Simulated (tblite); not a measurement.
Species: C4H9BrO2Si.
Bonds: C1–C2, C2–C3, C2–O4, O4–C5, C5–O6 (double), C5–Si7, Si7–Br8. Hydrogens: H9, H10, H11 on C1; H12 on C2; H13, H14, H15 on C3; H16, H17 on Si7.

Computed with GFN2-xTB (tblite), gas phase: L-BFGS steps from a force-field or distance-geometry start until the largest atomic force falls under 0.01 eV/Å.

The end geometry, which sets the zero of energy:
```
atom  x, y, z in Å
C1     -1.7149    0.6100    1.2549
C2     -1.0336   -0.2164    0.1758
C3     -1.5055    0.1539   -1.2248
O4      0.3832    0.0372    0.2815
C5      1.2365   -0.8887   -0.1362
O6      0.9354   -1.9698   -0.5766
Si7     3.0131   -0.2241    0.1028
Br8     3.1981    1.5462   -1.2016
H9     -1.3345    0.3406    2.2374
H10    -1.5251    1.6667    1.0838
H11    -2.7860    0.4316    1.2320
H12    -1.1880   -1.2895    0.3489
H13    -1.2795    1.1982   -1.4300
H14    -2.5774   -0.0036   -1.3020
H15    -1.0069   -0.4666   -1.9662
H16     3.1764    0.2727    1.4597
H17     4.0016   -1.1862   -0.3493
```

**Question.** These geometries come from the run, each turned onto the end geometry. Order them by energy, lowest first.
A.
```
atom  x, y, z in Å
C1     -1.8316    0.5902    1.2527
C2     -1.0563   -0.1958    0.2030
C3     -1.5322    0.1336   -1.2077
O4      0.3468    0.1615    0.3241
C5      1.2376   -0.7368   -0.1062
O6      0.9891   -1.8053   -0.5762
Si7     3.0936   -0.2358    0.0384
Br8     3.4911    1.5108   -1.2760
H9     -1.4614    0.3558    2.2505
H10    -1.7090    1.6619    1.1050
H11    -2.8955    0.3508    1.2023
H12    -1.1757   -1.2712    0.4102
H13    -1.3809    1.1902   -1.4167
H14    -2.5876   -0.0988   -1.3197
H15    -0.9754   -0.4308   -1.9499
H16     3.4347    0.1540    1.4250
H17     4.0056   -1.3221   -0.3689
```
B.
```
atom  x, y, z in Å
C1     -1.8223    0.5971    1.2576
C2     -1.0592   -0.1895    0.2009
C3     -1.5291    0.1362   -1.2106
O4      0.3523    0.1420    0.3265
C5      1.2531   -0.7370   -0.1184
O6      0.9696   -1.8166   -0.5760
Si7     3.1000   -0.2308    0.0616
Br8     3.4833    1.4911   -1.2593
H9     -1.4629    0.3509    2.2544
H10    -1.7062    1.6659    1.0960
H11    -2.8807    0.3476    1.1995
H12    -1.1591   -1.2644    0.3958
H13    -1.3818    1.1965   -1.4122
H14    -2.5865   -0.1009   -1.3142
H15    -0.9718   -0.4410   -1.9460
H16     3.4221    0.1687    1.4149
H17     3.9720   -1.3036   -0.3807
```
C.
```
atom  x, y, z in Å
C1     -1.7539    0.6062    1.2606
C2     -1.0319   -0.1991    0.1902
C3     -1.5014    0.1454   -1.2186
O4      0.3803    0.0929    0.2980
C5      1.2342   -0.8230   -0.1357
O6      0.9260   -1.8945   -0.5986
Si7     3.0347   -0.2252    0.0829
Br8     3.3252    1.5319   -1.2158
H9     -1.3641    0.3596    2.2463
H10    -1.6141    1.6701    1.0805
H11    -2.8172    0.3787    1.2364
H12    -1.1492   -1.2773    0.3664
H13    -1.3370    1.2053   -1.4064
H14    -2.5578   -0.0869   -1.3234
H15    -0.9448   -0.4462   -1.9437
H16     3.2399    0.2553    1.4401
H17     3.9241   -1.2810   -0.3692
```
D.
```
atom  x, y, z in Å
C1     -1.7880    0.5965    1.2552
C2     -1.0300   -0.1902    0.1971
C3     -1.5117    0.1422   -1.2125
O4      0.3761    0.1253    0.3233
C5      1.2419   -0.7760   -0.1185
O6      0.9400   -1.8473   -0.5882
Si7     3.0627   -0.2307    0.0882
Br8     3.4254    1.4991   -1.2256
H9     -1.4222    0.3596    2.2522
H10    -1.6649    1.6638    1.0883
H11    -2.8441    0.3438    1.1911
H12    -1.1321   -1.2697    0.3778
H13    -1.3666    1.2004   -1.4227
H14    -2.5689   -0.1007   -1.2909
H15    -0.9566   -0.4375   -1.9474
H16     3.3366    0.2431    1.4368
H17     3.8952   -1.3095   -0.4142
```
E.
```
atom  x, y, z in Å
C1     -1.7242    0.6139    1.2641
C2     -1.0364   -0.2090    0.1855
C3     -1.4980    0.1495   -1.2235
O4      0.3794    0.0518    0.2924
C5      1.2271   -0.8680   -0.1466
O6      0.9188   -1.9374   -0.6113
Si7     3.0109   -0.2305    0.0974
Br8     3.2480    1.5296   -1.2101
H9     -1.3213    0.3670    2.2444
H10    -1.5677    1.6738    1.0775
H11    -2.7894    0.4013    1.2590
H12    -1.1861   -1.2835    0.3632
H13    -1.3221    1.2056   -1.4198
H14    -2.5576   -0.0632   -1.3327
H15    -0.9465   -0.4392   -1.9547
H16     3.1787    0.2658    1.4531
H17     3.9795   -1.2152   -0.3477
```

**Answer.** E (0.003 eV), C (0.009 eV), D (0.020 eV), B (0.055 eV), A (0.113 eV).

In the order of the answer:

| step | E above end (eV) | largest force (eV/Å) | rms force component (eV/Å) | rms distance from end (Å) | rms bond change (Å) | bond most changed (Å) |
| --- | --- | --- | --- | --- | --- | --- |
| 34 | 0.003 | 0.05 | 0.016 | 0.038 | 0.001 | C5–Si7 -0.002 |
| 25 | 0.009 | 0.09 | 0.034 | 0.071 | 0.001 | C2–O4 +0.003 |
| 16 | 0.020 | 0.08 | 0.031 | 0.115 | 0.002 | Si7–Br8 -0.005 |
| 5 | 0.055 | 0.31 | 0.089 | 0.145 | 0.005 | C2–O4 +0.012 |
| 1 | 0.113 | 1.39 | 0.318 | 0.152 | 0.012 | Si7–H16 +0.026 |

The cost below is that of the whole relaxation. Time: 0.87 s of wall time. Hardware: one thread, Arm Neoverse N1 (aarch64) (shared host).
